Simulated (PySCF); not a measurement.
# Gd(II) with different ligands

Computed with PySCF 2.14.0, PBE0, def2-SVP on the ligands, density fitting, scalar-relativistic core potentials, no spin-orbit coupling, vacuum. The metal has lcecp-0-SVP with ECP54. Each complex is relaxed within the symmetry of a template of the same shape. Distances are means of the shortest metal–ligand contacts, charges and spins Mulliken's; removal energies are rigid, with the ligand's formal charge and no counterpoise, so too large; for an anion taken off a cation in vacuum most of it is the attraction of opposite charges, and multiply charged cations can part far more cheaply with an electron moved from ligand to metal. lcecp potentials hold a fixed number of 4f electrons in the core, out of states, spins and gaps. Ligands: MeCN acetonitrile.

```json
{"complex": "[Gd(MeCN)]2+", "point group": "C3v", "M–first ligand (Å)": "2.432", "charge on M (e)": "1.72", "removal of one first-named ligand (eV)": "3.16", "strongest infrared band, degenerate modes summed (cm⁻¹)": "–", "unstable modes (below −25 cm⁻¹)": "0"}
{"complex": "[Gd(HCN)]2+", "point group": "C∞v", "M–first ligand (Å)": "2.501", "charge on M (e)": "1.78", "removal of one first-named ligand (eV)": "2.46", "strongest infrared band, degenerate modes summed (cm⁻¹)": "2243", "unstable modes (below −25 cm⁻¹)": "0"}
{"complex": "[Gd(H2CO)]2+", "point group": "C2v", "M–first ligand (Å)": "2.332", "charge on M (e)": "1.75", "removal of one first-named ligand (eV)": "2.65", "strongest infrared band, degenerate modes summed (cm⁻¹)": "1760", "unstable modes (below −25 cm⁻¹)": "0"}
{"complex": "[Gd(H2O)]2+", "point group": "C2v", "M–first ligand (Å)": "2.412", "charge on M (e)": "1.78", "removal of one first-named ligand (eV)": "2.46", "strongest infrared band, degenerate modes summed (cm⁻¹)": "578", "unstable modes (below −25 cm⁻¹)": "0"}
{"complex": "[Gd(PH3)]2+", "point group": "C3v", "M–first ligand (Å)": "3.124", "charge on M (e)": "1.64", "removal of one first-named ligand (eV)": "2.02", "strongest infrared band, degenerate modes summed (cm⁻¹)": "–", "unstable modes (below −25 cm⁻¹)": "0"}
```

Q: A further member has point group C∞v, M–first ligand (Å) 2.835, charge on M (e) 1.83, removal of one first-named ligand (eV) 1.07, strongest infrared band, degenerate modes summed (cm⁻¹) 2387, unstable modes (below −25 cm⁻¹) 0. Which complex is it?

A: [Gd(CO)]2+. The answer isn't unique; the calculation gave this one.

One start shape was tried for each, so a minimum needn't be the lowest isomer. Oxidation states forced by the potential, rare, strongly oxidising or of another configuration in reality: [Gd(MeCN)]2+, [Gd(HCN)]2+, [Gd(CO)]2+, [Gd(H2CO)]2+, [Gd(H2O)]2+, [Gd(PH3)]2+.

Cost: 24 timed runs behind this (inputs of 3 to 7 atoms) took 0.1 to 34 s of wall time each (median 6 s), on 2 threads of various AMD EPYC, Arm Neoverse and Intel Xeon processors. The hosts were shared with other jobs.
